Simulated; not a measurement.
The numbers below are computed, except where a source is named.
Neutral copernicium inside a hard spherical wall (all orbitals vanish at R), configuration held at [Rn] 5f14 6d10 7s2 and not refilled when levels cross. Level of theory: scalar-relativistic Kohn-Sham, PBE, spin-polarised, spherical densities, finite nucleus; Fermi nuclear charge, rms radius 6.07 fm (estimated from 0.836 A^(1/3) + 0.57 fm) (a radial shooting solver on a logarithmic mesh with Libxc functionals). Eigenvalues in eV for spin up, with the zero of energy where the potential of the charges vanishes at infinity; a dash marks a level that is unbound or too diffuse for the functional's potential to be trusted. A positive occupied level is held by the wall or, in an anion where self-interaction has pushed it up, behind a barrier. The pressure on the wall is -dE/dV.

R (bohr)  E (hartree)  kinetic (hartree)    e(5f)    e(6p)   e(7s)   e(6d)  e(7p, empty)  e(7d, empty)  pressure (GPa)
free      -46909.0737          62071.089  -72.549  -61.140  -9.266  -8.090             -             -               0
20        -46909.0737          62071.089  -72.549  -61.140  -9.266  -8.090             -             -        < 0.0001
15        -46909.0737          62071.089  -72.549  -61.140  -9.266  -8.090        -0.836             -        < 0.0001
12        -46909.0737          62071.089  -72.549  -61.140  -9.266  -8.090        -0.803         2.239        < 0.0001
10        -46909.0737          62071.090  -72.547  -61.138  -9.264  -8.088        -0.714         3.096        0.000806
8         -46909.0732          62071.097  -72.515  -61.107  -9.237  -8.059        -0.384         4.915          0.0318
5         -46909.0058          62071.635  -70.945  -59.609  -7.847  -6.713         3.608        16.224            10.4
3.5       -46908.1842          62076.244  -62.613  -52.093   0.914   0.412        19.686        46.143             309

Time and hardware: 8 timed runs behind this took 0.32 to 0.38 s of wall time each (median 0.36 s), on one thread (processor not recorded).
